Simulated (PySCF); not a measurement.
Spectrum to structure. Level of theory: TDDFT PBE0/def2-SVPD, vertical, gas phase, core orbitals frozen in the response in PySCF 2.14.0, density-fitted response routines. Geometries: GFN2-xTB, one conformer each.

```csv
state,λ (nm),f
S1,211.7,0.0008
S2,172.0,0.0062
S3,170.3,0.0041
S4,166.1,0.033
S5,161.0,0.0045
S6,158.1,0.034
```

Orbital energies (eV): HOMO-3 -9.39, HOMO-2 -9.24, HOMO-1 -8.79, HOMO -8.19, LUMO -0.13, LUMO+1 0.01, LUMO+2 0.43.

Problem. Which candidate is it?
A. `C=C(OC)S(C)(=O)=O`
B. `CC(=O)O[SiH2]O[SiH3]`
C. `C=N[SiH2]n1cccc1`
D. `O=CC1CCCC1`

Solution. B. Its S1 lies at 5.86 eV; the nearest of the others has S1 at 6.50 eV. S1 is HOMO→LUMO+1 (98%). S1 has the pattern of n→π* at C=O. At the same level the other candidates give, for their lowest levels:
- `C=N[SiH2]n1cccc1`: 313 nm (f 0.001); 302 nm (f 0.001); 250 nm (f 0.013); 226 nm (f 0.004); 212 nm (f 0.006); T1 3.39 eV; HOMO -6.09, LUMO -1.22 eV
- `O=CC1CCCC1`: 282 nm (f 0.000); 178 nm (f 0.006); 166 nm (f 0.016); 164 nm (f 0.026); 164 nm (f 0.017); T1 3.76 eV; HOMO -7.40, LUMO -0.66 eV
- `C=C(OC)S(C)(=O)=O`: 191 nm (f 0.051); 186 nm (f 0.102); 181 nm (f 0.034); 178 nm (f 0.056); 172 nm (f 0.020); T1 4.22 eV; HOMO -7.67, LUMO -0.49 eV

Shape of the structure used: `[CH3:1][C:2](=[O:3])[O:4][SiH2:5][O:6][SiH3:7]`: C1–C2–O4–Si5 180°, C2–O4–Si5–O6 180°, O4–Si5–O6–Si7 180°.
Triplets come from the Tamm–Dancoff approximation.

Run times: 4 timed runs behind this (TDDFT PBE0/def2-SVPD; inputs of 15 to 17 atoms) needed 22 to 83 s of wall time each, on one thread of various Arm Neoverse and Intel Xeon processors (where recorded). Some hosts were shared with other jobs, which can slow a run.
